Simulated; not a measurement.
Reactions of C₂H₅AlBClO (`OB[C]([AlH2])=CCl`).

Computed with an electronic-structure code on PBE0-D4/def2-TZVP structures; ΔE is electronic, products minus reactants. CCSD(T)/CBS is the MP2 limit (def2-TZVPP, def2-QZVPP) plus CCSD(T) − MP2 in def2-TZVPP, frozen cores. This one scheme is used for every species, atoms too. Double bonds are as drawn, so ΔE can hold a change between cis and trans. No spin–orbit coupling; open shells (•) take unrestricted orbitals. Spin–orbit coupling would lower the free atoms: a little for Al, B, C, Cl, O. Elements past krypton have def2 core potentials. Bonds to Sb are less sure, by a few kJ/mol each and by 10 to 20 or more in all where they break to atoms, as the def2 sets lack core-valence functions. One conformer a species, not always the lowest. Close contacts that the SMILES don't draw, and that count in the energies: S···B 2.14 Å in `BCSBO`.

Q: Order these by ΔE at CCSD(T)/CBS, lowest first. (Estimate.)
A. `OB/[C]([AlH2])=C\Cl` + H₂ → `[AlH2]/[CH]=C/Cl` + `BO`
B. `OB/[C]([AlH2])=C\Cl` + stibine → `O[BH][SbH2]` + `[AlH2]/[CH]=C/Cl`
C. `OB/[C]([AlH2])=C\Cl` → Al• + B• + 2 C• + Cl• + 5 H• + O•
D. `OB/[C]([AlH2])=C\Cl` + `BCS` → `BCSBO` + `[AlH2]/[CH]=C/Cl`
E. `OB/[C]([AlH2])=C\Cl` + H₂O → `O/[C]([AlH2])=C\Cl` + `BO`
F. `OB/[C]([AlH2])=C\Cl` + CH₃NH₂ → `CNBO` + `[AlH2]/[CH]=C/Cl`
G. `OB/[C]([AlH2])=C\Cl` + H₂ → `C=[C]([AlH2])BO` + HCl
H. `OB/[C]([AlH2])=C\Cl` + NH₃ → `NBO` + `[AlH2]/[CH]=C/Cl`

A: F (-23.9 kcal/mol), H (-21.8 kcal/mol), D (-19.8 kcal/mol), G (-13.1 kcal/mol), A (+1.2 kcal/mol), B (+4.4 kcal/mol), E (+21.3 kcal/mol), C (+974.8 kcal/mol).

Largest T1 diagnostic: 0.018, for Al•.

Wall times of runs on species here (2 to 11 atoms): PBE0-D4/def2-TZVPP single point (16 runs), 0.05 to 4.1 s each; PBE0-D4/def2-TZVP relaxation (16 runs), 0.15 to 80 s each; MP2/def2-QZVPP single point (9 runs), 4.9 to 30 s each; PBE0-D4/def2-TZVP vibrational analysis (13 runs), 0.15 s to 2.5 min each. They ran on 2 to 4 threads of various AMD EPYC and Arm Neoverse processors (where recorded). Some hosts were shared, and the program was a development build.
